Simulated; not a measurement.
Hg IV, 77 electrons, occupied as [Xe] 4f14 5d9.

Calculated with a radial shooting solver on a logarithmic mesh with Libxc functionals: scalar-relativistic Kohn-Sham, PBE, spin-polarised, spherical densities, finite nucleus; open shells are filled with parallel spins first (spin-orbit coupling, left out, can overturn this in heavy ions); Fermi nuclear charge, rms radius 5.4648 fm.

Energy parts (hartree):
part                       energy
total                 -19615.5860
kinetic                22006.1911
electron-nucleus      -48758.9659
Hartree                 7506.3988
exchange-correlation    -369.2101

Orbitals (lengths in bohr, moments of r in powers of bohr):
orbital  occ.  eigenvalue (hartree)       <r^4>
1s down     1             -3056.455   3.995e-07
1s up       1             -3056.455   3.995e-07
2s up       1             -542.7903  0.00005825
2s down     1             -542.7871  0.00005825
2p up       3             -468.4031  0.00004760
2p down     3             -468.4005  0.00004760
3s up       1             -129.7754    0.002100
3s down     1             -129.7742    0.002100
3p up       3             -108.2708    0.002319
3p down     3             -108.2695    0.002319
3d up       5             -85.60110    0.001782
3d down     5             -85.59877    0.001782
4s up       1             -29.52159     0.04666
4s down     1             -29.51852     0.04666
4p up       3             -22.46767     0.06248
4p down     3             -22.46483     0.06246
4d up       5             -14.08494     0.08566
4d down     5             -14.08166     0.08559
5s up       1              -5.60775       1.194
5s down     1              -5.58773       1.189
4f up       7              -4.79232      0.1592
4f down     7              -4.78781      0.1583
5p up       3              -3.70695       2.171
5p down     3              -3.68260       2.165
5d up       5              -1.57386       8.214
5d down     4              -1.54731       8.351

The highest occupied level is 5d down at -42.104 eV. The spin density at the nucleus is -6.314 e/bohr^3 (1s -0.080, 2s -0.864, 3s 0.025, 4s 0.985, 5s -6.379). For comparison, the ionisation energy in NIST's Atomic Spectra Database is 48.6 eV (measured). In exact Kohn-Sham theory the highest level is minus the ionisation energy, but local and semilocal functionals leave it too shallow, through self-interaction and a potential that decays too fast; potentials with the right tail come closer. The electron density at the nucleus is 2.5e+06 e/bohr^3 (large components only). Spin moment in Bohr magnetons: 1.

Run time: the run behind this needed 0.28 s (wall time) on one thread (processor not recorded).
